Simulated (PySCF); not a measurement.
From one molecule to another.

First species: 3-chloropyridine, C5H4ClN.
SMILES: `ClC1=CC=CN=C1`

Second species: 4-chloropyridine, C5H4ClN.
SMILES: `ClC1=CC=NC=C1`

Levels: B97-2/pcSseg-2 for dipole moment, HOMO energy, LUMO energy and HOMO–LUMO gap; PBE0-D3(BJ)/def2-TZVP for rotational constant A and rotational constant C. Geometries: PBE0-D3(BJ)/def2-TZVP. Each species is one conformer at its optimised geometry, gas phase, non-relativistic unless stated; the electronic structure was computed with PySCF and density fitting.

**Question.** Which has the higher rotational constant A?

**Answer.** The second: 6.097 GHz against 5.924 GHz, a difference of 0.173 GHz.

**Question.** Which has the higher LUMO energy?

**Answer.** The second: -1.20 eV against -1.26 eV, a difference of 0.06 eV.

**Question.** Which has the higher HOMO–LUMO gap?

**Answer.** The second: 6.31 eV against 6.05 eV, a difference of 0.26 eV.

**Question.** Which of the two has the higher HOMO energy, and by how much?

**Answer.** The first: -7.31 eV against -7.51 eV, a difference of 0.20 eV.

**Question.** Which has the higher rotational constant C?

**Answer.** The first: 1.271 GHz against 1.259 GHz, a difference of 0.012 GHz.

**Question.** Which of the two has the higher dipole moment, and by how much?

**Answer.** The first: 2.05 D against 0.73 D, a difference of 1.32 D.

On the first: A dipole of 2.05 D is allowed in Cs, and pure rotational transitions are dipole-allowed. In atomic units the dipole is 0.81 e·bohr (1 au = 2.5417 D). Geometry: PBE0-D3(BJ)/def2-TZVP; no solvent, vibrations or thermal averaging.

On the second: The dipole matches unit charges of opposite sign 0.15 Å apart (1 e·Å = 4.8032 D). A dipole of 0.73 D is allowed in C2v, and pure rotational transitions are dipole-allowed. Isolated species at its PBE0-D3(BJ)/def2-TZVP geometry, gas phase.

Wall time of the runs with 11 atoms in the input: B97-2/pcSseg-2 NMR shielding (2 runs), 38 to 41 s each; PBE0-D3(BJ)/def2-TZVP geometry optimisation (2 runs), 3.2 to 3.3 min each. They ran on one thread of Arm Neoverse V1 or Arm Neoverse V2. This isn't a like-for-like benchmark. The hosts were shared with other jobs.
